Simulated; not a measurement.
Results of a calculation; reference values are marked as such.
All-electron atom: Al II in [He] 2s2 2p4 3s2 3p2 (not the ground configuration).

Level of theory: scalar-relativistic Kohn-Sham, PBE, spin-polarised, spherical densities, finite nucleus; open shells are filled with parallel spins first; Fermi nuclear charge, rms radius 3.061 fm (a radial shooting solver on a logarithmic mesh with Libxc functionals).

Energy parts (eV):
| part | energy |
|---|---|
| total | -6432.499 |
| kinetic | 6446.284 |
| electron-nucleus | -14994.337 |
| Hartree | 2577.003 |
| exchange-correlation | -461.449 |

Orbitals (lengths in bohr, moments of r in powers of bohr; <r^-3> diverges for s and p1/2; r(90%) holds 90 % of the orbital's charge):
orbital	occ.	eigenvalue (eV)	<1/r>	<r>	r(90%)	<r^-3>
1s up	1	-1575.807	12.63	0.1202	0.215	-
1s down	1	-1572.332	12.65	0.1200	0.214	-
2s up	1	-154.7703	2.493	0.5885	0.920	-
2s down	1	-147.9603	2.459	0.5953	0.932	-
2p up	3	-118.4931	2.395	0.5438	0.901	42.51
2p down	1	-110.9241	2.361	0.5538	0.921	41.33
3s up	1	-22.2301	0.7017	1.953	2.91	-
3s down	1	-19.5845	0.6892	1.998	3.00	-
3p up	2	-14.7480	0.6108	2.199	3.36	3.744
3p down	0	-12.2964	0.5887	2.303	3.56	3.539
3d up	0	-5.1750	0.4035	3.160	5.19	0.1719

The highest occupied level is 3p up at -14.748 eV. The density falls to 0.001 e/bohr^3 at r = 3.93 bohr.

The run behind this took 0.23 s (wall time) on one thread (processor not recorded).
